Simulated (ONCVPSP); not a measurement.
What one change does to a pseudopotential (uranium, ONCV)

```
Element                 : uranium
Generator               : ONCVPSP 4.0.1
Type                    : optimised norm-conserving Vanderbilt (ONCV)
Functional              : PBE
Relativity              : fully relativistic
Frozen core             : [Xe] 4f14 5d10
Valence charge          : 14
Reference configuration : 5f3 6s2 6p6 6d1 7s2
Partial waves           : 6s+7s: rc 2.55 bohr, ncon 5, nbas 8, qcut 5.7 1/bohr, 2 projectors; 6p: rc 2.00 bohr, ncon 3, nbas 7, qcut 3.8 1/bohr, 2 projectors, debl 0.8 Ha; 6d: rc 4.00 bohr, ncon 4, nbas 9, qcut 4.6 1/bohr, 3 projectors, debl 3.3 Ha; 5f: rc 1.75 bohr, ncon 4, nbas 9, qcut 10.8 1/bohr, 3 projectors, debl 0.6 Ha
Local potential         : polynomial inside 1.65 bohr (lpopt 5, dvloc0 0 Ha)
Core correction         : Teter function, fcfact 5.75, rcfact 1.35
```

Open shells are filled in proportion to 2j + 1.

All-electron outer shells of the reference configuration (PBE, scalar-relativistic, ld1.x):

| shell | level (eV) | outermost node (bohr) | outermost maximum (bohr) |
| --- | --- | --- | --- |
| 5d | -98.98 | 0.43 | 0.80 |
| 6s | -47.86 | 0.78 | 1.35 |
| 6p | -23.24 | 0.89 | 1.61 |
| 7s | -4.23 | 1.75 | 3.50 |
| 5f | -3.34 | 0.44 | 1.05 |
| 6d | -2.33 | 1.07 | 2.41 |

Change: core correction Teter function, fcfact 1.3, rcfact 1.35.

Cutoffs: the cutoffs (Ha) at which the residual kinetic energy of the hardest occupied pseudo-wave falls to 1 and 0.1 mHa per electron; they do not see the model core or the augmentation charge, which bear on the density cutoff. Errors are all-electron minus pseudo energies relative to the spin-unpolarised reference configuration.

How do hardness, ghosts and transferability respond?

The potential gets neither clearly harder nor softer (41 Ha and 50 Ha → 41 Ha and 50 Ha); of the 3 tests that both files solve, the error grows in 0 and shrinks in 2 by more than 15 % and 0.3 meV (median size 7.9 → 6.6 meV); neither file shows a bound ghost. A model core, the more so a compact one, raises the density cutoff, which this test does not measure.

| quantity | base | changed |
| --- | --- | --- |
| cutoff, loose | 41 Ha | 41 Ha |
| cutoff, tight | 50 Ha | 50 Ha |
| bound ghosts | none | none |
| GHOST(+) flags under 300 eV | s at 26.4 eV, p3/2 at 91.6 eV, p1/2 at 121.1 eV, d5/2 at 220.1 eV | s at 26.4 eV, p3/2 at 91.6 eV, p1/2 at 121.1 eV, d5/2 at 220.1 eV |
| tests with a reliable result | 3 of 4 | 3 of 4 |
| error for 5f3 6s2 6p6 6d1 7s1, meV [ΔE 6.72 eV] | -1.7 | -1.5 |
| error for 5f3 6s2 6p6 6d1 7s0, meV [ΔE 18.76 eV] | -7.9 | -6.6 |
| error for 5f3 6s1 6p6 6d1 7s2, meV [ΔE 52.59 eV] | -57 | -45 |
| s: phases at 2.58 bohr within 0.05 rad from the reference energy up to (Ha; the scan ends near 5) | 0.9 | 0.9 |
| p3/2: phases at 2.03 bohr within 0.05 rad from the reference energy up to (Ha; the scan ends near 5) | 2.6 | 2.6 |
| p1/2: phases at 2.03 bohr within 0.05 rad from the reference energy up to (Ha; the scan ends near 5) | 2.2 | 2.2 |
| d5/2: phases at 4.07 bohr within 0.05 rad from the reference energy up to (Ha; the scan ends near 5) | 0.4 | 0.4 |
| d3/2: phases at 4.07 bohr within 0.05 rad from the reference energy up to (Ha; the scan ends near 5) | 0.3 | 0.3 |
| f7/2: phases at 1.78 bohr within 0.05 rad from the reference energy up to (Ha; the scan ends near 5) | to the end of the scan | to the end of the scan |
| f5/2: phases at 1.78 bohr within 0.05 rad from the reference energy up to (Ha; the scan ends near 5) | to the end of the scan | to the end of the scan |
| rms error of d²Exc/dni dnj with the model core, mHa | 2.62 | 5.14 |

The phases are scanned on a grid, which can step over a narrow ghost, so a range of agreement may be shorter than given.

Time and hardware: two timed runs behind this took 14 s of wall time each, on one thread (processor not recorded).
